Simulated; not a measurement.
Spin states of ZrN, started linear. Each multiplicity (2, 4) was relaxed separately from this start (or a copy with other small noise):

```xyz
2

Zr    -0.0053     0.0209    -1.2315
N      0.0053    -0.0209     1.2315
```

Charge 0. Energies are electronic, without zero-point terms. Only these multiplicities were tried. The multiplicity alone is fixed; the spatial state is the one that the search reached.

Task: What spin state does PBE0/def2-TZVP with def2 ECPs (unrestricted) prefer here?

Result: Doublet < quartet. The doublet lies lowest; the quartet follows 36.6 kcal/mol above it.

| state | ΔE (kcal/mol) | <S²> | point group | bonding | Hessian |
|---|---|---|---|---|---|
| doublet | 0.0 | 0.76 | C∞v | same bonds | minimum |
| quartet | 36.6 | 3.76 | C∞v | same bonds | minimum |

- doublet: Distances (Å): Zr1–N2 1.684.
- quartet: Distances (Å): Zr1–N2 1.771.

Spin–orbit coupling is left out, which matters for heavy atoms.
